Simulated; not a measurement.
Species: SeOF, charge 0, doublet. SeOF (SMILES [O][Se]F, doublet).
B3LYP-D3(BJ)/def2-TZVP minimum from the program:
```
Se
O 1 1.6203
F 1 1.7720 2 105.19
```
Charge 0, spin multiplicity 2.

Wanted: atomisation energy (electronic, to ground-state atoms), in kcal/mol. Radicals and triplets start from unrestricted determinants; spin-orbit coupling is neglected. Correlated methods leave the cores frozen (noble-gas shells, and filled d and f shells in the p block). No relativity. CBS(X,Y): correlation extrapolated as X^-3, Hartree-Fock from the larger set (Q,5: extrapolated as (X+1)exp(-9√X)). A bracket is a step between two methods taken in the basis named. Double hybrids freeze cores in their MP2 part. The UHF reference of FOSe ([O][Se]F, doublet) is spin-contaminated (<S^2> up to 0.04 over the pure value in the sets run).

CCSD(T)/CBS(cc-pVQZ,cc-pV5Z) + [CCSDT(Q) - CCSD(T)]/cc-pVTZ gives 189.7 kcal/mol.

Problem. How far off this value is PBE/def2-TZVPD, in which direction, and which of these levels come nearer: B3LYP/def2-TZVPD, PBE0/def2-TZVPD, wB97M-V/def2-TZVPD, B2PLYP/def2-TZVPD, CCSD(T)/CBS(cc-pVQZ,cc-pV5Z)?

Solution. PBE gives 211.3 kcal/mol, 21.6 kcal/mol above it. Differences of the others: B3LYP/def2-TZVPD -3.5; PBE0/def2-TZVPD -4.6; wB97M-V/def2-TZVPD -4.7; B2PLYP/def2-TZVPD -2.9; CCSD(T)/CBS(cc-pVQZ,cc-pV5Z) -1.5 kcal/mol. Nearer than PBE: B3LYP/def2-TZVPD, PBE0/def2-TZVPD, wB97M-V/def2-TZVPD, B2PLYP/def2-TZVPD, CCSD(T)/CBS(cc-pVQZ,cc-pV5Z).
